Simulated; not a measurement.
Species: Po XXXIV. Configuration: [Kr] 4d10 4f5 (the NIST ground configuration). All-electron calculation, scalar-relativistic Kohn-Sham, BLYP, spin-polarised, spherical densities, finite nucleus; open shells are filled with parallel spins first (spin-orbit coupling, left out, can overturn this in heavy ions); Fermi nuclear charge, rms radius 5.5628 fm. Program: a radial shooting solver on a logarithmic mesh with Libxc functionals.

Unscreened Slater integrals over Kohn-Sham orbitals (hartree). They are taken over the spin-up orbitals.

integral,value
"F0(4f,4f)",2.5036
"F2(4f,4f)",1.3261
"F4(4f,4f)",0.86536
"F6(4f,4f)",0.63312
"F0(4f,4d)",2.4111
"F2(4f,4d)",1.2071
"F4(4f,4d)",0.78541
"G1(4f,4d)",1.2737
"G3(4f,4d)",0.86784
"G5(4f,4d)",0.63442
"F0(4f,4p)",2.4295
"F2(4f,4p)",1.2337
"G2(4f,4p)",1.0051
"G4(4f,4p)",0.73061
"F0(4f,4s)",2.4973
"G3(4f,4s)",0.89827
"F0(4d,4d)",2.3650
"F2(4d,4d)",1.2081
"F4(4d,4d)",0.82012
"F0(4d,4p)",2.3793
"F2(4d,4p)",1.2232
"G1(4d,4p)",1.5317
"G3(4d,4p)",0.97636
"F0(4d,4s)",2.4370
"G2(4d,4s)",1.2193
"F0(4p,4p)",2.3994
"F2(4p,4p)",1.2533
"F0(4p,4s)",2.4573
"G1(4p,4s)",1.6578
"F0(4s,4s)",2.5220

Derived for the open shells (J is the average intra-shell exchange parameter used in DFT+U). 4f: F4/F2 = 0.653, F6/F2 = 0.477, J = (286 F2 + 195 F4 + 250 F6)/6435 = 0.1098 hartree.

The run behind this took 0.21 s on one thread (processor not recorded).
